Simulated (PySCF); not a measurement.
Calculation: B3LYP-D3(BJ)/def2-TZVP // r2SCAN-D4/def2-SVP (PySCF). Isolated molecules, 0 K electronic values unless said otherwise. One relaxed conformer stands for a flexible species; it need not be the lowest. B3LYP has the VWN-RPA correlation part, as in Gaussian. 

Reference species: [Hf(N(CH3)2)(H)3] (neutral, multiplicity 1).

- HOMO = -6.84 eV
- mean distance from the central atom to its bonded neighbours = 2.279 Å
- HOMO–LUMO gap = 5.20 eV

After one change: the HOMO increases by 0.47 eV; the mean distance from the central atom to its bonded neighbours goes up by 0.125 Å; the HOMO–LUMO gap increases by 0.22 eV.

Problem. What was changed between the two runs? The new species is one of these.
A) [Hf(N(CH3)2)2(H)2]
B) [Hf(N(CH3)2)4]
C) [Hf(H)4]

Solution. A, [Hf(N(CH3)2)2(H)2]
